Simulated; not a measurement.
The numbers below are computed, except where a source is named.
How relativity changes the ionisation of the bohrium ion Bh2+ ([Rn] 5f14 6d4 7s1) to Bh3+ ([Rn] 5f14 6d4). Spin-unpolarised spherical Kohn-Sham, PBE, point nucleus unless stated (finite: rms radius 5.9733 fm), a radial shooting solver on a logarithmic mesh with Libxc functionals. A level marked "c x" has the speed of light scaled by that factor and shares open shells by 2j + 1; other Dirac levels either fill j = l - 1/2 first or share by 2j + 1.

level                               E(Bh2+) (hartree)  E(Bh3+) (hartree)  IE (eV)   HOMO  <r> HOMO (bohr)
non-rel.                                  -36738.3252        -36737.5501   21.092     7s            3.140
scalar-rel.                               -41568.1481        -41567.1546   27.033     6d            1.969
scalar-rel., finite nucleus               -41478.7987        -41477.8097   26.911     6d            1.968
Dirac, 2j+1 shares                        -41884.2808        -41883.2882   27.010  6d5/2            2.026
Dirac, low j first                        -41884.4544        -41883.4750   26.650  6d3/2            1.923
Dirac, 2j+1 shares, finite nucleus        -41791.6483        -41790.6601   26.889  6d5/2            2.025
Dirac, c x 1.25                           -39519.8464        -39518.9608   24.098  7s1/2            2.813
Dirac, c x 1.5                            -38533.2046        -38532.3602   22.977  7s1/2            2.923

NIST Atomic Spectra Database: 26.7 eV (semi-empirical). The relativistic part of the total energy of Bh2+ is -5053 hartree (Dirac, 2j+1 shares, finite nucleus), 14 % of the non-relativistic value. Spin polarisation and multiplet splitting of open shells are left out at every level.

Beside tabulated values, note that relativity, absent from the non-relativistic runs, is large for the heavy elements, and spin-unpolarised runs miss the spin-polarisation part of the exchange energy of open shells, and scalar-relativistic runs lack spin-orbit coupling.

Time and hardware: 16 timed runs behind this needed 0.19 to 0.33 s of wall time each (median 0.29 s), on one thread (processor not recorded).
